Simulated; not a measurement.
A set of 12 reactions (ligand exchange), with CCSD(T)/CBS values in kJ/mol:

| reaction | ΔE |
| --- | --- |
| `[SiH3][SnH]([Cl])[I]` + `O[Si]1(O)CO1` → `O[Si]1(O[SiH3])CO1` + `[Cl][SnH2][I]` | -61.7 |
| `N[CH]([SiH3])[InH2]` + CH₃SH → `C[S][InH2]` + `NC[SiH3]` | -118.8 |
| `N[SiH2]N[SiH2]N` + `N[Si](O)(F)F` → `N[SiH2]O[Si](N)(F)F` + `N[SiH2]N` | -55.8 |
| `N[SiH2][SiH](O)O` + `N[Si](O)(O)O` → `N[SiH2]O[Si](N)(O)O` + `O[SiH2]O` | -145.6 |
| `SC[O][ZnH]` + CH₃NH₂ → `C[NH][ZnH]` + `OCS` | 65.7 |
| `C[O][W](=[NH])(=[NH])[F]` + HCl → `C[O][W](=[NH])(=[NH])[Cl]` + H–F | -17.0 |
| `[GaH2][CH]1B[SiH2]1` + CH₃SH → `C[S][GaH2]` + `B1C[SiH2]1` | -31.4 |
| `[CH3][GeH]([F])[InH2]` + `BC(=C)O` → `BC(=C)[O][InH2]` + `[CH3][GeH2][F]` | -3.4 |
| `CO[SiH2]S[SiH3]` + `[CH3][InH][SH]` → `[CH3][InH][S][SiH3]` + `CO[SiH2]S` | 4.4 |
| `[SiH3][SiH]1OC1(Cl)Cl` + `OC(O)(F)Cl` → `OC(F)(Cl)O[SiH3]` + `ClC1(Cl)O[SiH2]1` | -74.7 |
| `[CH3][Zn][CH2][InH2]` + CH₃OH → `C[O][Zn][CH3]` + `[CH3][InH2]` | -33.8 |
| `BC1(F)CC1` + `OCF` → `BOCF` + `FC1CC1` | -105.6 |

Gas-phase electronic energies from the program, PBE0-D4/def2-TZVP geometries. CCSD(T)/CBS is the MP2 limit (def2-TZVPP, def2-QZVPP) plus CCSD(T) − MP2 in def2-TZVPP, frozen cores. This one scheme is used for every species. DFT in def2-TZVPP. B3LYP here is the variant with VWN-RPA as its local correlation; programs differ in this. Elements past krypton have def2 core potentials. For Ga, Ge, I, In, Sn, W outer-core shells are correlated without core-valence functions, which leaves a few kJ/mol of doubt a bond. Scalar relativity is left out up to krypton. Each species was taken in one conformer, which may not be the lowest. Close contacts that the SMILES don't draw, and that count in the energies: Zn···S 2.78 Å in `SC[O][ZnH]`.

Problem. Give the mean, mean absolute and largest difference (level minus CCSD(T)/CBS, kJ/mol) for: PBE-D4, r2SCAN-D4, PBE0-D4, ωB97X-V, ωB97M-V, B3LYP, HF/def2-TZVPP, MP2/def2-TZVPP, CCSD/def2-TZVPP, HF/def2-QZVPP, MP2/def2-QZVPP, SCS-MP2/def2-QZVPP, HF/CBS(def2), MP2/CBS(def2). (Best estimate.)

Solution. Computed: 
```tsv
level	mean	mean absolute	largest
PBE-D4	9.2	10.0	25.8
r2SCAN-D4	2.8	5.1	14.7
PBE0-D4	6.2	7.2	18.7
ωB97X-V	0.3	4.7	18.5
ωB97M-V	0.4	4.2	14.6
B3LYP	-1.2	7.4	19.6
HF/def2-TZVPP	-11.4	15.1	-30.4
MP2/def2-TZVPP	-2.9	4.5	-14.4
CCSD/def2-TZVPP	-1.7	3.4	-8.5
HF/def2-QZVPP	-12.4	15.9	-33.1
MP2/def2-QZVPP	-3.1	4.1	-16.3
SCS-MP2/def2-QZVPP	-4.9	4.9	-12.2
HF/CBS(def2)	-12.6	16.0	-33.4
MP2/CBS(def2)	-2.6	4.1	-18.0
```

The largest T1 diagnostic in the set is 0.019, for `C[O][W](=[NH])(=[NH])[F]` (customary mark 0.02).

CCSD(T)/CBS is a level of theory with its own doubt, and the functionals carry their triple-zeta basis error, so these figures describe this set and don't rank the functionals.

Wall times of runs on species here (2 to 15 atoms): PBE-D4/def2-TZVPP single point (47 runs), 0.2 to 13 s each on 2 to 4 threads, plus one NVIDIA H100 GPU for 4 of the runs; wB97X-V/def2-TZVPP single point (47 runs), 0.4 to 32 s each on 2 to 4 threads, plus one NVIDIA H100 GPU for 4 of the runs; MP2/def2-QZVPP single point (36 runs), 3.6 to 74 s each on 2 to 4 threads, plus one NVIDIA H100 GPU for 4 of the runs; PBE0-D4/def2-TZVP vibrational analysis (42 runs), 1.2 s to 6.5 min each on 2 to 4 threads, plus one NVIDIA H100 GPU for 2 of the runs. They ran on various AMD EPYC, Arm Neoverse and Intel Xeon processors (where recorded). Some hosts and some GPUs were shared with other jobs. The program was a development build.
